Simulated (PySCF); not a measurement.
# HOMO energy and vertical ionisation energy

ωB97X-D3(BJ)/ma-def2-SVP single points (PySCF) on relaxed neutral molecules. The ionisation energy is the difference of two SCF energies at the neutral's structure.

```json
{"molecule": "hexamethyldisilane, `C[Si](C)(C)[Si](C)(C)C` (C6H18Si2)", "−ε(HOMO) / eV": "9.18", "vertical ionisation energy / eV": "8.81"}
{"molecule": "`Cc1cpcc([SiH3])c1` (C6H9PSi)", "−ε(HOMO) / eV": "9.27", "vertical ionisation energy / eV": "8.97"}
{"molecule": "pentafluorophenol, `Oc1c(F)c(F)c(F)c(F)c1F` (C6HF5O)", "−ε(HOMO) / eV": "9.74", "vertical ionisation energy / eV": "9.65"}
{"molecule": "`C[CH2][Ge]([CH2]C)([CH2]C)[CH2]C` (C8H20Ge)", "−ε(HOMO) / eV": "9.88", "vertical ionisation energy / eV": "?"}
{"molecule": "tetraethylsilane, `CC[Si](CC)(CC)CC` (C8H20Si)", "−ε(HOMO) / eV": "10.12", "vertical ionisation energy / eV": "9.80"}
{"molecule": "hexamethyldisiloxane, `C[Si](C)(C)O[Si](C)(C)C` (C6H18OSi2)", "−ε(HOMO) / eV": "10.22", "vertical ionisation energy / eV": "9.92"}
{"molecule": "tetraethyl orthosilicate, `CCO[Si](OCC)(OCC)OCC` (C8H20O4Si)", "−ε(HOMO) / eV": "10.51", "vertical ionisation energy / eV": "10.54"}
{"molecule": "p-fluoranil, `O=C1C(F)=C(F)C(=O)C(F)=C1F` (C6F4O2)", "−ε(HOMO) / eV": "11.18", "vertical ionisation energy / eV": "11.11"}
{"molecule": "`[F][V]([F])([F])([F])[F]` (F5V)", "−ε(HOMO) / eV": "15.22", "vertical ionisation energy / eV": "15.52"}
```

Task: Fit a straight line to the complete rows and predict the ionisation energy of tetraethylgermane, `C[CH2][Ge]([CH2]C)([CH2]C)[CH2]C` (C8H20Ge).

Result: IE = -1.227 + 1.102·(−ε) (8 points, rms 0.11 eV, correlation 0.999). At 9.88 this gives 9.66 eV; the calculation itself gave 9.56 eV, so the fit is off by 0.10.

Cost: 9 timed runs behind this (inputs of 6 to 33 atoms) needed 11 to 83 min of wall time each (median 37 min), on one thread of various Arm Neoverse and Intel Xeon processors. The hosts were shared, so the times are rough.
